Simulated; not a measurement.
The input:
Input:
```yaml
crystal:
  periodic: [false, false, false]
  atoms:
    - {symbol: C, position_ang: [-0.01280289, 0.20464514, 1.02473773]}
    - {symbol: C, position_ang: [0.00168582, 0.32335442, -0.26381268]}
    - {symbol: Cl, position_ang: [-0.02139799, -0.94010326, 2.18439863]}
    - {symbol: Cl, position_ang: [0.02057196, -1.07353155, -1.37258546]}
    - {symbol: Cl, position_ang: [0.00474969, 1.82728202, -1.08037495]}
basis:
  gaussian:
    orbitals: cc-pVDZ
hamiltonian:
  xc: pbe0
magnetization: {spin_polarized: true, initial_magnetization: 1}
```

Q: What is the computed <S^2> (unnamed code with PBE0/cc-pVDZ)?

A: 0.764

Q: Give the total energy at the level PBE0/cc-pVDZ.

A: -1456.1743 Eh

Q: Estimate the number of basis functions that PBE0/cc-pVDZ returns for this input.

A: 82
